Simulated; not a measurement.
Abridged output of a molecular run:

```
Functional definition: HF
1212 factors; integrals over basis functions are off by at most 1.4e-3 eV
mean field evaluation 1: about -12568.3727 eV, gradient 3.6e1 eV
mean field evaluation 2: about -12568.3765 eV, gradient 3.6e1 eV
mean field evaluation 4: about -12571.9845 eV, gradient 4.9e0 eV
mean field evaluation 8: about -12572.0658 eV, gradient 1.3e-1 eV
mean field evaluation 16: about -12572.0534 eV, gradient 1.6e0 eV
mean field -12572.06588707 eV, -462.0148996973 hartree, gradient 2.8e-6 eV, S^2 0.000000; 0 other end points of the search recorded, 0 dependent functions left out
9 core orbitals not correlated: weight in the atoms' cores, before any rotation towards them, 1.000 or more for the frozen orbitals, at most 0.000 for the correlated occupied ones
reference -12572.06588707 eV, -462.0148996973 hartree; 15, 15 occupied and 95, 95 virtual orbitals, 1212 factors
second order -18.53061422 eV of doubles, -0.00000000 eV of singles
cycle   1  -19.57051679 eV  change    -1.0e0 eV  update   1.0e-1
cycle   2  -20.14552291 eV  change   -5.8e-1 eV  update   3.1e-2
cycle   3  -20.25918743 eV  change   -1.1e-1 eV  update   1.4e-2
cycle   4  -20.25707530 eV  change    2.1e-3 eV  update   4.0e-3
cycle   5  -20.25792072 eV  change   -8.5e-4 eV  update   1.6e-3
cycle   6  -20.25772827 eV  change    1.9e-4 eV  update   4.7e-4
cycle   7  -20.25757350 eV  change    1.5e-4 eV  update   1.7e-4
cycle   8  -20.25760043 eV  change   -2.7e-5 eV  update   5.7e-5
cycle   9  -20.25758847 eV  change    1.2e-5 eV  update   1.8e-5
perturbative correction -0.64279100 eV, -0.0236221335 hartree
Total energy: -12592.96626653 eV, -462.7829744760 hartree
```

Its atoms:

Z-matrix (Å, degrees):
```
C
C 1 1.496
H 1 1.095 2 109.5
H 1 1.095 2 109.8 3 -116.4
H 1 1.090 2 112.4 3 121.6
N 2 1.258 1 128.6 3 -120.0
H 2 1.102 1 113.7 3 59.7
Si 6 1.733 2 132.9 1 -0.6
C 8 1.863 6 107.9 2 -126.9
H 8 1.487 6 106.1 2 114.1
H 8 1.498 6 115.6 2 -4.8
H 9 1.093 8 110.7 6 64.3
H 9 1.092 8 110.5 6 -55.6
H 9 1.093 8 110.6 6 -175.9
```

**Question.** Which basis set was used?
A. def2-TZVPP
B. cc-pV(T+d)Z
C. def2-TZVPPD
D. def2-SVP

**Answer.** D. It gives 119 functions.

**Question.** Write the keys of the input that set method, charge and spin (a neutral closed shell needs none for the last two).

**Answer.** 
```yaml
correlation: {method: ccsd_t}
```

Wall-clock times of runs on this molecule (14 atoms): CCSD(T)/def2-SVP single point, 9 s; CCSD(T)/def2-TZVPP single point, 5.1 min. They ran on 4 threads of Arm Neoverse V1. The hosts were shared, and the program was a development build.
